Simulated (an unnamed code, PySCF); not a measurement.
Gas-phase reaction R1 + R2 → P1, each structure at its B3LYP-D3(BJ)/def2-TZVP stationary point, reached from a drawn start (curvature not checked).
R1, FH5OSi (SMILES F[SiH3].O) (charge 0, multiplicity 1):
```xyz
8

Si    -0.020    -0.056     1.081
F      0.081    -0.125     2.694
H      1.374    -0.039     0.593
H     -0.739     1.192     0.770
H     -0.748    -1.268     0.665
O     -0.257     0.069    -1.662
H      0.114     0.879    -2.028
H      0.195    -0.652    -2.113
```
P1, FH7O2Si (SMILES F[SiH3].O.O) (charge 0, multiplicity 1):
```xyz
11

Si    -0.02633    -0.70614     1.54109
F      0.01478    -0.47845     3.14728
H      1.35814    -1.06138     1.17957
H     -0.44491     0.61056     1.01212
H     -1.01213    -1.77519     1.32632
O     -0.12808    -0.98291    -1.05695
H     -0.00788    -0.08361    -1.41613
H      0.58902    -1.51530    -1.41523
O      0.14069     1.75053    -1.59465
H      0.07846     2.01819    -0.66927
H     -0.56175     2.22360    -2.05406
```
R2: H2O (SMILES O), charge 0, multiplicity 1.

P less R. No zero-point or thermal terms. One arrangement of each flexible species, with no search for the lowest. No counterpoise correction.

Frozen-core correlation throughout. CBS: X⁻³ extrapolation of the correlation energy, Hartree–Fock from the larger set.

The values were computed with the unnamed code (Gaussian orbitals); PySCF for the D3/D4 terms. No computed number here is a measurement.

PBE/def2-TZVPPD gives -29.3 kJ/mol for the reaction energy.

Where do these levels fall relative to PBE: PBE-D3(BJ)/def2-TZVPPD, r2SCAN/def2-TZVPPD, B3LYP/def2-TZVPPD, wB97M-V/def2-TZVPPD, B2PLYP/def2-TZVPPD, MP2/CBS(aug-cc-pV(T+d)Z, aug-cc-pV(Q+d)Z), MP2/CBS(aug-cc-pV(T+d)Z, aug-cc-pV(Q+d)Z) + ΔCCSD(T)/aug-cc-pV(T+d)Z.

PBE-D3(BJ)/def2-TZVPPD -4.0; r2SCAN/def2-TZVPPD -1.0; B3LYP/def2-TZVPPD 5.4; wB97M-V/def2-TZVPPD -0.5; B2PLYP/def2-TZVPPD 3.4; MP2/CBS(aug-cc-pV(T+d)Z, aug-cc-pV(Q+d)Z) 0.6; MP2/CBS(aug-cc-pV(T+d)Z, aug-cc-pV(Q+d)Z) + ΔCCSD(T)/aug-cc-pV(T+d)Z 0.4 kJ/mol. 4 of 7 lie above PBE; the widest gap is to B3LYP/def2-TZVPPD.

The unnamed code is a first-principles code.
